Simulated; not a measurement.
Values are calculated unless marked as measured or tabulated.
Correlation energies from several functionals, in hartree. Species: Tc [Kr] 4d5 5s2; K [Ar] 4s1; Cn [Rn] 5f14 6d10 7s2; Be [He] 2s2; Xe [Xe]. Level of theory: non-relativistic Kohn-Sham, r2SCAN, spin-polarised, spherical densities, point nucleus; meta-GGA in the generalised Kohn-Sham scheme (a radial shooting solver on a logarithmic mesh with Libxc functionals). Every spin shell is full or empty, so the densities are truly spherical. Functionals are evaluated on that one density, not self-consistently.

[
 {"functional": "PW92", "Tc": "-3.9358", "K": "-1.4888", "Cn": "-12.205", "Be": "-0.22430", "Xe": "-5.1786"},
 {"functional": "PZ", "Tc": "-3.9280", "K": "-1.4862", "Cn": "-12.223", "Be": "-0.22402", "Xe": "-5.1792"},
 {"functional": "Wigner", "Tc": "-2.1779", "K": "-0.94719", "Cn": "-6.0871", "Be": "-0.18361", "Xe": "-2.8819"},
 {"functional": "Chachiyo", "Tc": "-3.8766", "K": "-1.4627", "Cn": "-12.085", "Be": "-0.21911", "Xe": "-5.1112"},
 {"functional": "PBEsol", "Tc": "-2.4438", "K": "-0.84970", "Cn": "-8.2435", "Be": "-0.10472", "Xe": "-3.2967"},
 {"functional": "PW91", "Tc": "-2.3255", "K": "-0.80020", "Cn": "-7.9270", "Be": "-0.094536", "Xe": "-3.1492"},
 {"functional": "AM05", "Tc": "-3.6534", "K": "-1.3538", "Cn": "-11.581", "Be": "-0.19653", "Xe": "-4.8293"},
 {"functional": "OP (B88)", "Tc": "-2.0015", "K": "-0.75276", "Cn": "-6.1741", "Be": "-0.099813", "Xe": "-2.6663"},
 {"functional": "revTPSS", "Tc": "-2.1785", "K": "-0.75194", "Cn": "-7.4700", "Be": "-0.092748", "Xe": "-2.9562"},
 {"functional": "SCAN", "Tc": "-2.1577", "K": "-0.72098", "Cn": "-7.4713", "Be": "-0.083018", "Xe": "-2.9039"},
 {"functional": "B95", "Tc": "-2.5943", "K": "-0.85512", "Cn": "-9.2850", "Be": "-0.092969", "Xe": "-3.5543"},
 {"functional": "Tao-Mo", "Tc": "-2.0637", "K": "-0.67620", "Cn": "-7.2939", "Be": "-0.064501", "Xe": "-2.8200"}
]

Time and hardware: 5 timed runs behind this needed 0.11 to 0.41 s of wall time each (median 0.28 s), on one thread (processor not recorded).
